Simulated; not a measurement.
A made-up structure of CH3BF2, singlet:

```xyz
7
angstrom
F -1.2304 1.0490 -1.0632
B 0.0361 -0.3416 0.5736
C -0.0518 0.4595 -0.7700
F 1.3321 -0.9314 0.7886
H 0.7500 0.5659 -1.4551
H -0.7534 -1.1775 0.5929
H -0.2051 0.3451 1.4639
```

It is relaxed with PBE-D4/def2-SVP and then PBE0-D4/def2-TZVP. Atoms count as bonded within 1.22 times the sum of their covalent radii (H–H: 0.88 Å). The end point is not checked to be a true minimum.

Problem. Does its bonding change? (A judgement: the text doesn't fix the answer.)

Solution. Computed: Yes. Formed: C3–H7; broken: B2–H7.

Where it ends: The first stage lowers the energy by 2.43 eV in 22 steps. It ends as CH₃BF₂ ([F][BH][CH2][F]):
```csv
atom,x (Å),y (Å),z (Å)
F1,-1.3184,0.7843,-0.8552
B2,0.0584,-0.7996,0.4293
C3,-0.0718,0.5880,-0.2865
F4,1.2165,-1.0787,1.0039
H5,0.6899,0.6844,-1.0728
H6,-0.8168,-1.6132,0.4870
H7,0.1197,1.4035,0.4250
```

Labels in which every atom is bracketed show which atoms are joined, not bond orders.

For scale, one of the runs: PBE0-D4/def2-TZVP relaxation, 142 basis functions, launched by `dft run in.yaml --threads 2 --pin off --events-out ev --progress --plain --max-ram 4352MiB`. The run took about 18 s on 2 CPU threads of an Arm Neoverse V1 (shared host).
